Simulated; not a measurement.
Isoelectronic series with 9 electrons, all held in the configuration [He] 2s2 2p5, which need not be the ground one along the series. All-electron calculation, Dirac Kohn-Sham, PBE, spin-unpolarised, spherical densities, finite nucleus; open shells are shared between the two j in proportion to 2j + 1; Fermi nuclear charge, rms radius of each element as measured or else 0.836 A^(1/3) + 0.57 fm. Program: a radial shooting solver on a logarithmic mesh with Libxc functionals. Total energies (hartree) and mean radii <r> (bohr):

ion    E (hartree)    2p3/2    2p1/2    2s1/2    1s1/2
F        -99.74436    1.106    1.103    1.003   0.1763
Cl8+    -433.54048   0.3871   0.3850   0.4290  0.09086
Mn16+  -1012.12645   0.2379   0.2352   0.2706  0.06081
As24+  -1841.07852   0.1717   0.1683   0.1965  0.04543
Nb32+  -2928.89362   0.1342   0.1301   0.1532  0.03604
In40+  -4287.34550   0.1100   0.1051   0.1247  0.02967
La48+   -5932.2309  0.09300  0.08730   0.1043  0.02503
Tb56+   -7884.4852  0.08043  0.07389  0.08886  0.02148
Ta64+  -10171.7996  0.07072  0.06330  0.07669  0.01864
Tl72+  -12831.4983  0.06298  0.05463  0.06674  0.01630
Ac80+  -15914.0536  0.05666  0.04730  0.05836  0.01431
Bk88+  -19490.4999  0.05139  0.04094  0.05113  0.01259
Db96+  -23662.9333  0.04692  0.03525  0.04474  0.01105

Run times: 13 timed runs behind this needed 0.04 s of wall time each, on one thread (processor not recorded).
